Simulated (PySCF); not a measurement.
Compound: o-ethyltoluene, C9H12.
Cartesian coordinates in Å at the PBE0-D3(BJ)/def2-SVP level; atoms count from 1:
```xyz
21
C9H12 angstrom
C      2.5605    0.3700    0.6245
C      1.5859    0.5647   -0.5358
C      0.2513   -0.0911   -0.2900
C      0.0533   -1.4168   -0.6901
C     -1.1455   -2.0825   -0.4467
C     -2.1760   -1.4158    0.2101
C     -1.9917   -0.0950    0.6127
C     -0.7914    0.5842    0.3764
C     -0.6398    2.0128    0.8186
H      2.7494   -0.6996    0.8018
H      3.5263    0.8581    0.4224
H      2.1594    0.7889    1.5602
H      2.0267    0.1451   -1.4542
H      1.4520    1.6405   -0.7275
H      0.8632   -1.9362   -1.2109
H     -1.2741   -3.1173   -0.7728
H     -3.1245   -1.9204    0.4081
H     -2.8018    0.4297    1.1269
H      0.2355    2.1528    1.4714
H     -0.5080    2.6904   -0.0410
H     -1.5267    2.3494    1.3728
```

The closed-shell ground state was solved at several levels (PySCF, density fitting, gas phase, non-relativistic).

```tsv
level	basis functions	total energy (Eh)	HOMO (eV)	LUMO (eV)	gap (eV)	dipole (D)
PBE0/def2-SVPD	276	-349.5341	-6.79	-0.14	6.65	0.65
PBE0/pcSseg-1	213	-349.7200	-6.80	-0.09	6.71	0.66
```

Q: What might PBE/pcSseg-1 (213 basis functions) give for the same quantities?

A: Total energy -349.6752 Eh, HOMO -5.82 eV, LUMO -0.99 eV, gap 4.83 eV, dipole 0.67 D.

Q: Over all these levels, which gives the widest orbital gap and which the narrowest?

A: PBE0/pcSseg-1 (global hybrid, 25 % exact exchange) has the widest, 6.71 eV, and PBE/pcSseg-1 (GGA) the narrowest, 4.83 eV. The two share the basis. From the narrowest to the widest the HOMO moves by -0.98 eV and the LUMO by +0.90 eV.

Q: How far do the dipole and the HOMO energy spread over the levels?

A: The dipole runs from 0.65 to 0.67 D (mean 0.66 D) and the HOMO from -6.80 to -5.82 eV.

One conformer stands for the species.

Wall times with 21 atoms in the input: PBE0/pcSseg-1 NMR shielding, 38 s; PBE/pcSseg-1 NMR shielding, 54 s; TDDFT PBE0/def2-SVPD, 4 min. They ran on one thread (processor not recorded). This isn't a like-for-like benchmark.
